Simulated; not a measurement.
Several starts with the same atoms were relaxed. Ethylmethylamine, drawn as CCNC. Multiplicity 1 throughout.

Start A:

```xyz
13

C     -1.1652    -0.5843     0.0348
C      0.2349    -1.0106    -0.3827
N      1.1885     0.0518    -0.1183
C      0.5792     1.2269     0.4648
H     -1.4429     0.3291    -0.4844
H     -1.8837    -1.3627    -0.2063
H     -1.2033    -0.3964     1.1063
H      0.5068    -1.9524     0.1306
H      0.2568    -1.2047    -1.4605
H      1.6559     0.3043    -0.9860
H      1.3474     1.9792     0.6358
H      0.1421     0.9523     1.4254
H     -0.2162     1.6674    -0.1596
```
Charge 0, spin multiplicity 1.

Method: PBE0-D3(BJ)/def2-TZVP, restricted.

```
                                                         start  first stationary point  final structure  point group; torsions C1-C2-N3-C4, C2-N3-C4-H11 (°)  ΔE (kcal/mol)
-  -----------------------------------------------------------  ----------------------  ---------------  ---------------------------------------------------  -------------
A    torsions set: C1-C2-N3-C4 = 0 deg, C2-N3-C4-H11 = 180 deg                 minimum       same bonds                                          C1; 64, 178            1.2
B  torsions set: C1-C2-N3-C4 = 180 deg, C2-N3-C4-H11 = 180 deg                 minimum       same bonds                                        C1; 177, -177            0.0
C                      reference geometry (rough xTB geometry)                 minimum       same bonds                                        C1; 177, -177            0.0
D    torsions set: C1-C2-N3-C4 = 90 deg, C2-N3-C4-H11 = 60 deg                 minimum       same bonds                                           C1; 64, 60            1.2
E    torsions set: C1-C2-N3-C4 = 60 deg, C2-N3-C4-H11 = 60 deg                 minimum       same bonds                                           C1; 64, 60            1.2
F     torsions set: C1-C2-N3-C4 = 90 deg, C2-N3-C4-H11 = 0 deg                 minimum       same bonds                                          C1; 64, -61            1.2
G                        flat 2D drawing taken as the geometry                 minimum       same bonds                                        C1; 177, -177            0.0
H   torsions set: C1-C2-N3-C4 = 180 deg, C2-N3-C4-H11 = 90 deg                 minimum       same bonds                                          C1; 177, 65            0.0
```

ΔE is the electronic energy of the final structure above the lowest one found. Bonds are judged by distance (1.2 times the sum of covalent radii, 1.32 for bridging hydrogen, 1.5 where pieces are held stiffly; atoms across a flat four-ring of two O, N, S or halogen bridges, and doubly bridged s-block atoms, are not joined). These are local relaxations, not a global search.
G: The run left the plane of its flat start without a push: numerical noise or an electronic solution of lower symmetry broke it.
